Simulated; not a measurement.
The berkelium ion Bk4+, configuration [Rn] 5f7.

Calculated with a radial shooting solver on a logarithmic mesh with Libxc functionals: scalar-relativistic Kohn-Sham, BLYP, spin-polarised, spherical densities, finite nucleus; open shells are filled with parallel spins first (spin-orbit coupling, left out, can overturn this in heavy ions); Fermi nuclear charge, rms radius 5.82 fm (estimated from 0.836 A^(1/3) + 0.57 fm).

Energy parts (hartree):
total: -32046.6920
kinetic: 38541.3408
electron-nucleus: -81750.3467
Hartree: 11682.1104
exchange-correlation: -519.7966

Orbitals (lengths in bohr, moments of r in powers of bohr):
1s up: occ. 1; eigenvalue (hartree) -4855.118; <1/r> 135.3; <r^2> 0.0002247; <r^4> 1.471e-07
1s down: occ. 1; eigenvalue (hartree) -4855.118; <1/r> 135.3; <r^2> 0.0002247; <r^4> 1.471e-07
2s up: occ. 1; eigenvalue (hartree) -928.1240; <1/r> 31.93; <r^2> 0.003332; <r^4> 0.00001960
2s down: occ. 1; eigenvalue (hartree) -928.1229; <1/r> 31.93; <r^2> 0.003332; <r^4> 0.00001959
2p up: occ. 3; eigenvalue (hartree) -756.6427; <1/r> 25.86; <r^2> 0.003068; <r^4> 0.00001886
2p down: occ. 3; eigenvalue (hartree) -756.6416; <1/r> 25.86; <r^2> 0.003068; <r^4> 0.00001886
3s up: occ. 1; eigenvalue (hartree) -239.5672; <1/r> 11.71; <r^2> 0.02136; <r^4> 0.0006891
3s down: occ. 1; eigenvalue (hartree) -239.5323; <1/r> 11.71; <r^2> 0.02136; <r^4> 0.0006890
3p up: occ. 3; eigenvalue (hartree) -192.5424; <1/r> 10.02; <r^2> 0.02340; <r^4> 0.0008568
3p down: occ. 3; eigenvalue (hartree) -192.5056; <1/r> 10.02; <r^2> 0.02340; <r^4> 0.0008566
3d up: occ. 5; eigenvalue (hartree) -154.9166; <1/r> 9.236; <r^2> 0.01958; <r^4> 0.0006666
3d down: occ. 5; eigenvalue (hartree) -154.8876; <1/r> 9.237; <r^2> 0.01958; <r^4> 0.0006663
4s up: occ. 1; eigenvalue (hartree) -64.13036; <1/r> 5.129; <r^2> 0.09742; <r^4> 0.01354
4s down: occ. 1; eigenvalue (hartree) -64.10790; <1/r> 5.128; <r^2> 0.09743; <r^4> 0.01354
4p up: occ. 3; eigenvalue (hartree) -48.79491; <1/r> 4.448; <r^2> 0.1154; <r^4> 0.01933
4p down: occ. 3; eigenvalue (hartree) -48.77621; <1/r> 4.448; <r^2> 0.1153; <r^4> 0.01931
4d up: occ. 5; eigenvalue (hartree) -34.48180; <1/r> 4.016; <r^2> 0.1250; <r^4> 0.02391
4d down: occ. 5; eigenvalue (hartree) -34.46094; <1/r> 4.016; <r^2> 0.1250; <r^4> 0.02386
4f up: occ. 7; eigenvalue (hartree) -19.73864; <1/r> 3.678; <r^2> 0.1203; <r^4> 0.02530
4f down: occ. 7; eigenvalue (hartree) -19.70529; <1/r> 3.678; <r^2> 0.1202; <r^4> 0.02519
5s up: occ. 1; eigenvalue (hartree) -15.89576; <1/r> 2.353; <r^2> 0.4042; <r^4> 0.2280
5s down: occ. 1; eigenvalue (hartree) -15.78705; <1/r> 2.362; <r^2> 0.4021; <r^4> 0.2256
5p up: occ. 3; eigenvalue (hartree) -11.03498; <1/r> 2.014; <r^2> 0.5177; <r^4> 0.3806
5p down: occ. 3; eigenvalue (hartree) -10.89588; <1/r> 2.022; <r^2> 0.5147; <r^4> 0.3766
5d up: occ. 5; eigenvalue (hartree) -6.21498; <1/r> 1.690; <r^2> 0.7007; <r^4> 0.7336
5d down: occ. 5; eigenvalue (hartree) -6.05267; <1/r> 1.697; <r^2> 0.6980; <r^4> 0.7310
5f up: occ. 7; eigenvalue (hartree) -1.80075; <1/r> 1.184; <r^2> 1.449; <r^4> 3.893
5f down: occ. 0; eigenvalue (hartree) -1.64318; <1/r> 1.167; <r^2> 1.530; <r^4> 4.503
6s up: occ. 1; eigenvalue (hartree) -3.62433; <1/r> 1.029; <r^2> 1.856; <r^4> 4.868
6s down: occ. 1; eigenvalue (hartree) -3.48507; <1/r> 1.016; <r^2> 1.896; <r^4> 5.107
6p up: occ. 3; eigenvalue (hartree) -2.39906; <1/r> 0.8258; <r^2> 2.752; <r^4> 10.94
6p down: occ. 3; eigenvalue (hartree) -2.29857; <1/r> 0.8081; <r^2> 2.852; <r^4> 11.81

The highest occupied level is 5f up at -49.001 eV. The density falls to 0.001 e/bohr^3 at r = 3.26 bohr. Summed over all electrons, <r^2> = 45.83 bohr^2, which gives a Langevin (diamagnetic) susceptibility term of -36.3 x 10^-6 cm^3/mol.

The run behind this took 0.36 s of wall time on one thread (processor not recorded).
